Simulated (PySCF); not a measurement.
Input for PySCF:
```python
from pyscf import gto, scf, dft, solvent

mol = gto.M(
    atom='''
C    -0.00000000   -0.00000000   -0.48312722
N     0.00000000    0.00000000    0.64165945
H    -0.00000000   -0.00000000   -1.59285286
''',
    basis='def2-tzvp',
    charge=1,
    spin=1,
    verbose=4,
)

mf = dft.UKS(mol)
mf.xc = 'b3lyp'
mf = mf.PCM()
mf.with_solvent.method = 'IEF-PCM'
mf.with_solvent.eps = 46.826
mf.kernel()
```

What does this run give for the Mulliken (on the basis functions themselves) charges in atom order, nuclear repulsion energy, total energy, <S^2>, HOMO energy, number of basis functions?


The Mulliken (on the basis functions themselves) charges in atom order is C1 0.31, N2 0.31, H3 0.38 and the nuclear repulsion energy comes out as 24.2786 Eh. The total energy is -93.0776 Eh, the <S^2> is 0.752 and the HOMO energy is -14.32 eV. The number of basis functions is 68.

These values belong to the state on which the SCF converged, which isn't shown to be the lowest.
